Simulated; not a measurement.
The numbers below are computed, except where a source is named.
Orbital eigenvalues (eV) of neutral mendelevium, [Rn] 5f13 7s2, at several levels of relativity; Dirac values are averaged over j with weights 2j + 1. Spin-unpolarised spherical Kohn-Sham, BLYP, point nucleus unless stated (finite: rms radius 5.8921 fm), a radial shooting solver on a logarithmic mesh with Libxc functionals. A level marked "c x" has the speed of light scaled by that factor and shares open shells by 2j + 1; other Dirac levels either fill j = l - 1/2 first or share by 2j + 1.

shell,non-rel.,scalar-rel.,"Dirac, 2j+1 shares","Dirac, low j first","change of magnitude, last against first (%)"
3d,-4681.7,-4675.8,-4655.6,-4655.4,-0.56
4s,-1470.9,-1978.7,-1968.3,-1968.2,+33.81
4p,-1319.9,-1470.7,-1505.7,-1505.6,+14.07
4d,-1036.9,-1032.5,-1027.8,-1027.7,-0.88
4f,-640.68,-592.27,-588.66,-588.55,-8.14
5s,-317.47,-455.22,-452.61,-452.51,+42.54
5p,-255.50,-291.95,-301.65,-301.55,+18.03
5d,-145.20,-141.23,-140.51,-140.43,-3.29
6s,-39.539,-61.809,-61.421,-61.388,+55.26
6p,-23.036,-25.055,-26.903,-26.883,+16.70
5f,-14.572,-5.1369,-4.9680,-4.9178,-66.25
7s,-3.2137,-4.0192,-4.0363,-4.0349,+25.55

Run times: 4 timed runs behind this took 0.18 to 0.32 s of wall time each, on one thread (processor not recorded).
